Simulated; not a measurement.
Computed with an electronic-structure code on PBE0-D4/def2-TZVP structures; ΔE is electronic, products minus reactants. CCSD(T)/CBS is the MP2 limit (def2-TZVPP, def2-QZVPP) plus CCSD(T) − MP2 in def2-TZVPP, frozen cores. DFT in def2-TZVPP. For Se outer-core shells are correlated without core-valence functions, which leaves a few kJ/mol of doubt a bond. Scalar relativity is left out up to krypton. One conformer a species, not always the lowest.

Reaction (redistribution): `C[Se][SiH3]` + `CO[Si](C)(N)O` → `CO[Si](N)(O)[SiH3]` + dimethyl selenide

| level | ΔE (eV) |
| --- | --- |
| PBE | 1.05 |
| r2SCAN | 1.19 |
| SCS-MP2/def2-TZVPP | 1.20 |
| CCSD(T)/def2-TZVPP | 1.16 |
| HF/def2-QZVPP | 1.28 |
| MP2/def2-QZVPP | 1.27 |
| HF/CBS(def2) | 1.28 |
| MP2/CBS(def2) | 1.29 |

(1) What does CCSD(T)/CBS give? (Best estimate.)

Largest T1 diagnostic among the species: 0.012.

## Answers

(1) The calculation gave: +1.21 eV. The listed levels differ from it by -0.16, -0.02, -0.01, -0.05, 0.07, 0.06, 0.07, 0.08 eV.

In def2-TZVPP, CCSD(T) changes the Hartree–Fock value by −0.12 eV (the triples alone add −0.02 eV) and MP2 changes it by −0.04 eV. From PBE to PBE0 (25 % exact exchange), in def2-TZVPP and without D4, ΔE moves by +0.09 eV.

CCSD(T)/CBS has its own doubt, a few kJ/mol and more with outer-core shells, so smaller differences from it don't rank the levels.

Wall-clock times of runs on species here (9 to 15 atoms): PBE0-D4/def2-TZVPP single point (4 runs), 2.2 to 8 s each on 2 threads, plus one NVIDIA H100 GPU for 2 of the runs; PBE0-D4/def2-TZVP vibrational analysis (2 runs), 72 s to 4 min each on 2 threads. The processor was AMD EPYC 7R13 (where recorded). Some hosts and some GPUs were shared, and the program was a development build.
